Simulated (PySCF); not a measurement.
Species: C7H13P.
Atom-mapped SMILES: `[CH2:1]=[CH:2][PH:3][CH:4]1[CH2:5][CH2:6][CH2:7][CH2:8]1` (hydrogens: H9, H10 on C1; H11 on C2; H12 on P3; H13 on C4; H14, H15 on C5; H16, H17 on C6; H18, H19 on C7; H20, H21 on C8)

The same species was optimised twice, with GFN2-xTB and with PBE0-D3(BJ)/def2-SVP (PySCF), and the same property calculations (PySCF, gas phase) were run on both structures.

```csv
coordinate,GFN2-xTB,PBE0-D3(BJ)/def2-SVP,change
C1=C2 (Å),1.323,1.337,+0.014
P3–C4 (Å),1.871,1.864,-0.007
C2–P3 (Å),1.815,1.821,+0.006
C6–C7 (Å),1.540,1.545,+0.005
C7–C8 (Å),1.537,1.542,+0.005
C5–C6 (Å),1.529,1.532,+0.003
C4–C8 (Å),1.530,1.532,+0.002
C4–C5 (Å),1.528,1.529,+0.001
C2–P3–C4 (°),98.3,100.9,+2.6
P3–C4–C5 (°),111.3,112.9,+1.6
C1–C2–P3 (°),125.0,126.7,+1.7
C5–C4–C8 (°),102.7,102.4,-0.3
C6–C7–C8 (°),106.2,105.9,-0.3
C4–C5–C6 (°),103.6,103.4,-0.2
P3–C4–C8 (°),112.7,112.8,+0.1
C4–C8–C7 (°),105.1,105.0,-0.1
C1–C2–P3–C4 (°),115,113,-2
C2–P3–C4–C5 (°),-165,-172,-7
```

Rotational constants: A = 3945, B = 888.8, C = 817.7 MHz (GFN2-xTB) against A = 3904, B = 884.1, C = 802.5 MHz (PBE0-D3(BJ)/def2-SVP). Point groups within 0.08 Å: C1 and C1.

On the GFN2-xTB structure: HOMO (eV) -6.64 [PBE0/pcSseg-1]; LUMO (eV) -0.10 [PBE0/pcSseg-1]; dipole (D) 1.32 [PBE0/pcSseg-1]; GIAO shielding of C1 (ppm) 57.8 [PBE0/pcSseg-1]; GIAO shielding of C2 (ppm) 40.4 [PBE0/pcSseg-1]; GIAO shielding of P3 (ppm) 372.3 [PBE0/pcSseg-1]; GIAO shielding of C4 (ppm) 144.0 [PBE0/pcSseg-1]; GIAO shielding of C5/C8 (mean) (ppm) 150.9 [PBE0/pcSseg-1]; GIAO shielding of C6/C7 (mean) (ppm) 159.4 [PBE0/pcSseg-1].

Question: What do these properties become on the PBE0-D3(BJ)/def2-SVP structure?

Answer: 
| property | level | on GFN2-xTB | on PBE0-D3(BJ)/def2-SVP | change |
| --- | --- | --- | --- | --- |
| HOMO (eV) | PBE0/pcSseg-1 | -6.64 | -6.55 | +0.09 |
| LUMO (eV) | PBE0/pcSseg-1 | -0.10 | -0.20 | -0.10 |
| dipole (D) | PBE0/pcSseg-1 | 1.32 | 1.37 | +0.05 |
| energy, GFN2-xTB geometry as zero (kcal/mol) | PBE0/pcSseg-1 | 0.0 | -1.2 | -1.2 |
| GIAO shielding of C1 (ppm) | PBE0/pcSseg-1 | 57.8 | 53.3 | -4.5 |
| GIAO shielding of C2 (ppm) | PBE0/pcSseg-1 | 40.4 | 38.8 | -1.6 |
| GIAO shielding of P3 (ppm) | PBE0/pcSseg-1 | 372.3 | 361.2 | -11.1 |
| GIAO shielding of C4 (ppm) | PBE0/pcSseg-1 | 144.0 | 145.1 | +1.1 |
| GIAO shielding of C5/C8 (mean) (ppm) | PBE0/pcSseg-1 | 150.9 | 149.8 | -1.1 |
| GIAO shielding of C6/C7 (mean) (ppm) | PBE0/pcSseg-1 | 159.4 | 158.0 | -1.4 |

The heavy atoms differ by 0.071 Å rms after alignment. Among bonds between heavy atoms C1=C2 changes most (+0.014 Å). Changes are differences of the printed values. Neither structure is proved a minimum here.

Wall times with 21 atoms in the input: PBE0/pcSseg-1 NMR shielding (2 runs), 26 s to 1.7 min each; PBE0-D3(BJ)/def2-SVP geometry optimisation, 92 s. They ran on one thread of Intel Xeon 6975P-C (where recorded). The times give a sense of scale, and aren't a controlled comparison. Some hosts were shared with other jobs, which can slow a run.
